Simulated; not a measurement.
Reactions of CH$_{5}$ClGeS, SMILES `[CH3][GeH]([SH])[Cl]`.

Calculated with an electronic-structure code (gas phase, PBE0-D4/def2-TZVP geometries, no zero-point term in ΔE). CCSD(T)/CBS is the MP2 limit (def2-TZVPP, def2-QZVPP) plus CCSD(T) − MP2 in def2-TZVPP, frozen cores. Functionals use def2-TZVPP. For Ge outer-core shells are correlated without core-valence functions, which leaves a few kJ/mol of doubt a bond. Scalar relativity is left out up to krypton. One conformer a species, not always the lowest.

```
                                                                           reaction  CCSD(T)/CBS(def2) (kJ/mol)
 `[CH3][GeH]([SH])[Cl]` + `F[SiH2]C[SiH3]` → `[CH3][GeH2][SH]` + `F[SiH2]C[SiH2]Cl`                         -16
              `[CH3][GeH]([SH])[Cl]` + `c1cc[nH]c1` → `Cn1cccc1` + `[SH][GeH2][Cl]`                          64
`[CH3][GeH]([SH])[Cl]` + `[OH][GeH2][F]` → `[CH3][GeH2][Cl]` + `[OH][GeH]([F])[SH]`                          -1
     `[CH3][GeH]([SH])[Cl]` + `CO[Si](N)(F)F` → `CN[Si](F)(F)OC` + `[SH][GeH2][Cl]`                           ?
             `[CH3][GeH]([SH])[Cl]` + `CNB(F)F` → `[CH3][GeH]([F])[Cl]` + `CNB(F)S`                          67
```

(1) Fill in the missing values. (An estimate is asked.)

Largest T1 diagnostic: 0.012, for `[OH][GeH]([F])[SH]`.

Results:

(1) The calculation gave: `[CH3][GeH]([SH])[Cl]` + `CO[Si](N)(F)F` → `CN[Si](F)(F)OC` + `[SH][GeH2][Cl]`: +87.1 kJ/mol.

Wall times of runs on species here (6 to 14 atoms): PBE0-D4/def2-TZVPP single point (15 runs), 1.5 to 6 s each on 2 to 4 threads, plus one NVIDIA H100 GPU for one of the runs; PBE0-D4/def2-TZVP vibrational analysis (12 runs), 33 s to 3.4 min each on 2 to 4 threads, plus one NVIDIA H100 GPU for one of the runs. They ran on various AMD EPYC, Arm Neoverse and Intel Xeon processors (where recorded). Some hosts and some GPUs were shared, and the program was a development build.
